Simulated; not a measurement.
Reaction (formal exchange of groups at the Si–N bond): `N[Si]1(F)CS1` + `CC(=O)C(C)C` → `C[Si]1(F)CS1` + `CC(C)C(N)=O`

Isolated molecules relaxed with PBE0-D4/def2-TZVP; ΔE leaves out vibrations. CCSD(T)/CBS adds triple-zeta CCSD(T) − MP2 to the extrapolated MP2 energy (def2 sets, frozen cores). DFT in def2-TZVPP. B3LYP here is the variant with VWN-RPA as its local correlation; programs differ in this. Each species was taken in one conformer, which may not be the lowest.

Task: Is it downhill or uphill in electronic energy at CCSD(T)/CBS, and by how much? (Best estimate.)

Result: Computed: Uphill: ΔE = +9.0 kJ/mol.

Task: What do these levels give: PBE-D4, B3LYP-D4, B3LYP, CCSD/def2-TZVPP, SCS-MP2/def2-QZVPP, MP2/CBS(def2)? (An estimate is asked.)

Result: the program gave: PBE-D4 -12.0, B3LYP-D4 -0.6, B3LYP -2.7, CCSD/def2-TZVPP 9.0, SCS-MP2/def2-QZVPP 10.7, MP2/CBS(def2) 7.5 kJ/mol.

Largest T1 diagnostic among the species: 0.013.

From PBE to PBE0 (25 % exact exchange), in def2-TZVPP and without D4, ΔE moves by +5.0 kJ/mol. In def2-TZVPP, CCSD(T) changes the Hartree–Fock value by −3.2 kJ/mol (the triples alone add −2.1 kJ/mol) and MP2 changes it by −4.7 kJ/mol.

Wall-clock time of a run on species here: PBE0-D4/def2-TZVP vibrational analysis, 82 s. It ran on one NVIDIA H100 GPU, with 2 threads of AMD EPYC 7R13. Shared host and GPU; development build.
